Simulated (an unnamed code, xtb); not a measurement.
Zero-point energy: GFN2-xTB against B3LYP (VWN5) for 6 period-4 main-group species (kcal/mol; each level at its own relaxed geometries; xtb for GFN2-xTB; the unnamed code for the rest; where no basis is named, def2-TZVP; DFT functionals carry a dispersion term only where D3 is named).

```tsv
species	quantity	GFN2-xTB
GeH2Cl2, singlet	harmonic zero-point energy	10.18
C2H6GaN (SMILES [H]/N=[CH]\[GaH][CH3]), singlet	harmonic zero-point energy	42.06
GeH2(CH3)2, singlet	harmonic zero-point energy	54.14
GeF3(OH), singlet	harmonic zero-point energy	10.99
Ge2H10Si2 (SMILES [SiH3][SiH]([GeH3])[GeH3]), singlet	harmonic zero-point energy	47.45
C3H10Ga2 (SMILES CC[CH]([GaH2])[GaH2]), singlet	harmonic zero-point energy	63.02
```

Question: Predict the sign and size of the difference between GFN2-xTB and B3LYP (VWN5) for these rows.

Answer: Over these rows GFN2-xTB lies above B3LYP (VWN5) in 0 and below it in 6. Mean signed difference -2.62 kcal/mol (median -2.46), mean absolute 2.62 kcal/mol. Range: -4.90 (C3H10Ga2 (SMILES CC[CH]([GaH2])[GaH2]), singlet) to -1.22 (GeH2(CH3)2, singlet); the mean absolute value is 6.5 % of the mean B3LYP (VWN5) value.

```tsv
species	quantity	GFN2-xTB	PBE	B3LYP (VWN5)	GFN2-xTB − B3LYP (VWN5)
C3H10Ga2 (SMILES CC[CH]([GaH2])[GaH2]), singlet	harmonic zero-point energy	63.02	66.18	67.92	-4.90
C2H6GaN (SMILES [H]/N=[CH]\[GaH][CH3]), singlet	harmonic zero-point energy	42.06	44.13	45.36	-3.30
Ge2H10Si2 (SMILES [SiH3][SiH]([GeH3])[GeH3]), singlet	harmonic zero-point energy	47.45	48.89	50.42	-2.98
GeF3(OH), singlet	harmonic zero-point energy	10.99	12.51	12.92	-1.94
GeH2Cl2, singlet	harmonic zero-point energy	10.18	11.26	11.59	-1.41
GeH2(CH3)2, singlet	harmonic zero-point energy	54.14	54.02	55.36	-1.22
```

B3LYP (VWN5) is itself an approximate functional, so these are differences between two approximations. How the rows were picked: each rests on the lowest structure that B3LYP (VWN5) found for a species, here main-group singlets alone, and only if it has the bonds drawn (isomer and cluster sets apart). 33 such values of this class stand on points that pass the checks (modes over 15 cm⁻¹, clear bonding, no singlet with degenerate open orbitals and, where defined, T1 under 0.022 for singlets or 0.03 for open shells and <S²> within 0.1 of the pure value); species with a large T1 in CCSD(T) are not taken. For 24 of them GFN2-xTB reaches like points (same bonds, angles within 12°, torsions within 30°, angle sums at three-coordinate atoms within 8°) that pass too; the other 9 are left out, so the spread may be understated. These 6, one a species, are a random draw from those not tabulated elsewhere. Differences are taken before rounding.

C2H6GaN (SMILES [H]/N=[CH]\[GaH][CH3]), singlet, C3H10Ga2 (SMILES CC[CH]([GaH2])[GaH2]), singlet: The multiplicity was held at 1; other spin states were not compared, and one may lie lower.
